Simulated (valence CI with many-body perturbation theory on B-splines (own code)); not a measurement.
**Level structure of Cm¹⁵⁺**

Calculated by valence CI with perturbative core correlation (CI+MBPT): three valence electrons over a frozen Dirac-Fock core [Xe] 4f14 5d10, radial functions for each j: 7 s, 7 p, 7 d, 7 f, 4 g, 2 h, with the one-electron correlation potential Σ1 (screened to all orders), the two-electron term Σ2, the three-electron term Σ3, Breit, model QED; selected single and double excitations, second order for the rest, scaled by the run's own slope (own B-spline code, finite nucleus).

No measured levels were compared; by estimate terms of the open shell hold to a few per cent of their energy, and close levels can change places; configurations with another count of f electrons can be misplaced by thousands of cm⁻¹. The lowest computed level is not the ground level that NIST lists (2F°5/2, for many ions itself from theory).

Levels 46 to 90 of 203, with energies above the lowest level, (6s^2 6p1/2) J=1/2. "Leading %" is the weight of the configuration and term that name the level; weights of strongly mixed levels are sums over their largest components and can fall short. In the jj column 3d3/2^4 stands for four electrons in 3d with j = 3/2.

```tsv
No.	Configuration	Term	J	E (eV)	Leading %	Leading jj	g	Second component
46	5f.6s.6p	4D	1/2	52.306	92	5f5/2 6s 6p3/2 (92 %)	0.090	5 % 6s.6p2 2P
47	5f.6s.6p	4G	11/2	53.232	100	5f7/2 6s 6p3/2 (100 %)	1.272	
48	5f.6s.6p	2F	7/2	53.609	43	5f7/2 6s 6p3/2 (97 %)	1.212	30 % 5f.6s.6p 4D
49	5f.6s.6p	2F	5/2	53.886	50	5f7/2 6s 6p3/2 (64 %)	1.030	34 % 5f.6s.6p 4D
50	5f.6s.6p	2G	9/2	54.359	74	5f7/2 6s 6p3/2 (64 %)	1.165	24 % 5f.6s.6p 4F
51	5f.6s.6p	2D	3/2	55.727	58	5f7/2 6s 6p3/2 (54 %)	0.829	17 % 5f.6s.6p 4D
52	5f.6s.6p	2F	5/2	55.786	56	5f5/2 6s 6p3/2 (63 %)	0.995	38 % 5f.6s.6p 2D
53	5f.6s.6p	2G	7/2	55.939	68	5f5/2 6s 6p3/2 (94 %)	0.956	14 % 5f.6s.6p 2F
54	5f.6s.6p	2D	3/2	57.018	97	5f5/2 6s 6p3/2 (63 %)	0.794	
55	5f.6s.6p	2F	7/2	57.355	61	5f7/2 6s 6p3/2 (94 %)	1.088	24 % 5f.6s.6p 2G
56	5f.6s.6p	2G	9/2	57.860	84	5f7/2 6s 6p3/2 (97 %)	1.127	10 % 5f.6s.6p 4G
57	5f.6s.6p	2D	5/2	58.438	79	5f7/2 6s 6p3/2 (93 %)	1.186	7 % 5f.6s.6p 4D
58	5f.6p2	2F°	5/2	59.380	35	5f5/2 6p1/2^2 (89 %)	0.846	29 % 5f.6p2 4G°
59	5f2.6p	4I°	9/2	61.120	58	5f5/2^2 6p1/2 (98 %)	0.817	32 % 5f2.6p 2H°
60	5f.6p2	2F°	7/2	61.788	22	5f7/2 6p1/2^2 (78 %)	1.117	14 % 5f.6p2 4D°
61	5f2.6p	4G°	5/2	62.837	59	5f5/2^2 6p1/2 (82 %)	0.709	26 % 5f2.6p 2F°
62	5f2.6p	4H°	7/2	62.908	40	5f5/2^2 6p1/2 (77 %)	0.840	34 % 5f2.6p 2G°
63	5f2.6p	2D°	3/2	62.985	42	5f5/2^2 6p1/2 (81 %)	0.756	33 % 5f2.6p 4F°
64	5f2.6p	4I°	11/2	63.692	52	5f5/2 5f7/2 6p1/2 (98 %)	1.001	16 % 5f2.6p 2I°
65	5f2.6p	2G°	9/2	63.811	26	5f5/2 5f7/2 6p1/2 (97 %)	1.034	24 % 5f2.6p 4H°
66	5f2.6p	4G°	7/2	64.107	44	5f5/2 5f7/2 6p1/2 (93 %)	1.037	17 % 5f2.6p 4F°
67	5f2.6p	4F°	5/2	64.401	33	5f5/2 5f7/2 6p1/2 (92 %)	1.140	25 % 5f2.6p 4D°
68	5f2.6p	2H°	9/2	64.669	24	5f5/2 5f7/2 6p1/2 (84 %)	1.045	16 % 5f2.6p 4G°
69	6s2.6d	2D	3/2	65.475	89	6s^2 6d3/2 (89 %)	0.832	6 % 6s.6p2 2P
70	5f2.6p	4G°	11/2	65.483	49	5f7/2^2 6p1/2 (56 %)	1.180	26 % 5f2.6p 2H°
71	5f2.6p	2I°	13/2	65.548	37	5f5/2 5f7/2 6p1/2 (64 %)	1.090	22 % 5f2.6p 4H°
72	5f2.6p	2F°	7/2	65.636	34	5f5/2 5f7/2 6p1/2 (85 %)	1.139	23 % 5f2.6p 4D°
73	5f2.6p	2P°	3/2	65.637	25	5f5/2 5f7/2 6p1/2 (76 %)	1.312	15 % 5f2.6p 2D°
74	5f2.6p	4D°	1/2	65.978	48	5f5/2^2 6p1/2 (83 %)	0.726	16 % 5f2.6p 2P°
75	5f3	4I°	9/2	66.235	73	5f5/2^3 (64 %)	0.809	12 % 5f3 2H°
76	5f2.6p	2F°	5/2	66.496	29	5f5/2 5f7/2 6p1/2 (85 %)	1.094	17 % 5f2.6p 4D°
77	5f2.6p	4P°	1/2	66.572	43	5f5/2 5f7/2 6p1/2 (99 %)	1.665	30 % 5f2.6p 4D°
78	5f2.6p	2F°	7/2	66.779	32	5f7/2^2 6p1/2 (95 %)	1.187	30 % 5f2.6p 4D°
79	5f2.6p	4D°	3/2	66.784	53	5f5/2 5f7/2 6p1/2 (80 %)	1.213	13 % 5f2.6p 2P°
80	5f2.6p	2H°	9/2	67.030	32	5f7/2^2 6p1/2 (83 %)	1.045	26 % 5f2.6p 2G°
81	5f2.6p	2K°	13/2	67.421	39	5f7/2^2 6p1/2 (57 %)	1.022	29 % 5f2.6p 2I°
82	5f2.6p	2H°	11/2	67.501	46	5f5/2 5f7/2 6p1/2 (51 %)	1.028	39 % 5f2.6p 2I°
83	5f3	4I°	11/2	67.608	93	5f5/2^2 5f7/2 (92 %)	0.972	5 % 5f3 2H°
84	6s2.6d	2D	5/2	67.695	61	6s^2 6d5/2 (61 %)	1.309	27 % 6s.6p2 4P
85	5f2.6p	2P°	3/2	68.210	14	5f7/2^2 6p1/2 (65 %)	1.277	13 % 5f2.6p 2D°
86	5f2.6p	2F°	5/2	68.356	27	5f7/2^2 6p1/2 (71 %)	1.107	19 % 5f3 2D°
87	5f3	4F°	3/2	68.585	59	5f5/2^3 (54 %)	0.682	13 % 5f3 2D°
88	5f3	4I°	13/2	68.832	90	5f5/2 5f7/2^2 (62 %)	1.092	5 % 5f3 2K°
89	5f3	2H°	9/2	69.151	37	5f5/2^2 5f7/2 (73 %)	1.006	28 % 5f3 2G°
90	5f3	4F°	5/2	69.291	40	5f5/2^3 (47 %)	0.857	37 % 5f3 4G°
```

Where two levels of one J and parity lie close, their mixing, g and order are uncertain.

The calculation behind this needed 2.3 min of wall time on one thread of Intel Xeon at 2.3 GHz. The host was shared with other jobs.
